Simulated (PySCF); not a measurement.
Several molecules and their computed UV-vis stick spectra, shuffled. Method used: TDDFT PBE0/def2-SVPD, vertical, gas phase, core orbitals frozen in the response in PySCF 2.14.0, density-fitted response routines. Geometries: PBE0-D3(BJ)/def2-SVP; one conformer of each isolated species. Triplets are in the Tamm–Dancoff approximation.

A. `C=C1C[C@@H]1C`
B. `[SiH2](N)N[SiH3]`
C. `C=C=C(C)C`
D. `C=C(F)C(F)(F)C(F)(F)F`

Lowest singlet levels (six at most, fewer where fewer were computed) with oscillator strengths:

1. 5.55 eV (f 0.000); 6.35 eV (f 0.000); 6.41 eV (f 0.001); 7.08 eV (f 0.173); 7.08 eV (f 0.060); 7.30 eV (f 0.002); T1 4.41 eV
2. 6.39 eV (f 0.001); 6.86 eV (f 0.026); 7.02 eV (f 0.228); 7.28 eV (f 0.178); 7.79 eV (f 0.024); 7.91 eV (f 0.015); T1 4.26 eV
3. 6.30 eV (f 0.013); 6.57 eV (f 0.031); 6.85 eV (f 0.001); 7.07 eV (f 0.059); 7.30 eV (f 0.026); 7.44 eV (f 0.040); T1 6.00 eV
4. 7.36 eV (f 0.364); 8.00 eV (f 0.001); 8.06 eV (f 0.028); 8.14 eV (f 0.023); 9.11 eV (f 0.003); 9.22 eV (f 0.000); T1 4.25 eV

Problem. Which spectrum belongs to which structure?

Solution. 1 = C, 2 = A, 3 = B, 4 = D.
- A: S1 at 6.39 eV, HOMO-1→LUMO (97%); Löwdin shares by element: HOMO carbon 86% or more; LUMO carbon 69% or more (atoms not listed hold the other 31%); HOMO -7.39 and LUMO 0.08 eV.
- B: S1 at 6.30 eV, HOMO→LUMO (87%); Löwdin shares by element: HOMO nitrogen 57%, silicon 19% (atoms not listed hold the other 24%); LUMO silicon 45%, hydrogen 10% or more, nitrogen 9% or more (atoms not listed hold the other 36%); HOMO -7.37 and LUMO 0.25 eV.
- C: S1 at 5.55 eV, HOMO→LUMO (96%); Löwdin shares by element: HOMO carbon 79% or more (atoms not listed hold the other 21%); LUMO carbon 71% or more, hydrogen 5% or more (atoms not listed hold the other 23%); HOMO -6.88 and LUMO 0.50 eV; point group C2v, 2 of its 6 listed states under f = 0.0005.
- D: S1 at 7.36 eV, HOMO→LUMO (95%); Löwdin shares by element: HOMO carbon 71% or more, fluorine 16% or more; LUMO carbon 71% or more, fluorine 7% or more (atoms not listed hold the other 23%); HOMO -8.65 and LUMO -1.02 eV.
A and B have S1 within 0.09 eV of each other; their strongest listed levels stand at 7.02 eV (f 0.228) and 7.07 eV (f 0.059).

Timing: 4 timed runs behind this (TDDFT PBE0/def2-SVPD; inputs of 12 to 13 atoms) took 45 to 91 s of wall time each, on one thread of Arm Neoverse V2 (where recorded). Some hosts were shared, so the times are rough.
